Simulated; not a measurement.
Task: The mendelevium ion Md4+, 97 electrons, occupied as [Rn] 5f11. All-electron calculation, non-relativistic Kohn-Sham, r2SCAN, spin-unpolarised, spherical densities, point nucleus; meta-GGA in the generalised Kohn-Sham scheme; relativity is left out, which matters for an element this heavy. Program: a radial shooting solver on a logarithmic mesh with Libxc functionals. Some entries of the table are withheld. Estimate them.

orbital  occ.  eigenvalue (hartree)  <r> (bohr)
1s          2             -4487.178     0.01496
2s          2             -795.7277     0.06240
2p          6                   (1)         (2)
3s          2             -208.3096      0.1542
3p          6             -196.5418      0.1459
3d         10             -174.5768      0.1260
4s          2                   (3)      0.3230
4p          6             -50.87095      0.3211
4d         10             -40.31833      0.3143
4f         14             -25.60293      0.2954
5s          2             -13.77693      0.6514
5p          6             -11.44543      0.6731
5d         10              -7.29157      0.7299
6s          2              -3.07726       1.435
6p          6              -2.38901       1.573
5f         11              -2.31406      0.9360

Result: 
(1) 2p eigenvalue (hartree): -772.1054
(2) 2p <r> (bohr): 0.05257
(3) 4s eigenvalue (hartree): -56.51424

Cost: the run behind this took 0.11 s (wall time) on one thread (processor not recorded).
